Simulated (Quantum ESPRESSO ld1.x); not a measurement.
U5+, configuration [Rn] 5f1. All-electron calculation, Dirac Kohn-Sham, revPBE, spin-unpolarised, spherical densities, point nucleus; open shells fill j = l - 1/2 first. Program: ld1.x of Quantum ESPRESSO 7.5.

Normalised radial functions P(r) = r R(r) (large component), r in bohr:

r           5p3/2
0.000847   0.0022
0.001315   0.0050
0.002026   0.0108
0.003145   0.0235
0.004884   0.0495
0.007583   0.0996
0.01168    0.1836
0.01814    0.3022
0.02816    0.3968
0.04373    0.3118
0.06735   -0.0899
0.1046    -0.5361
0.1624    -0.1812
0.2521     0.7294
0.3884     0.2440
0.603     -1.1933
0.9363    -1.0877
1.454     -0.2664
2.239     -0.0170
3.477     -0.0001
5.399     0.0000

5p3/2: eigenvalue -248.64 eV, 3 radial nodes at r = 0.0625, 0.177, 0.417 bohr, <r> = 0.771 bohr, 90 % of the charge inside 1.10 bohr.

Timing: the run behind this took 0.85 s of wall time on one thread (processor not recorded).
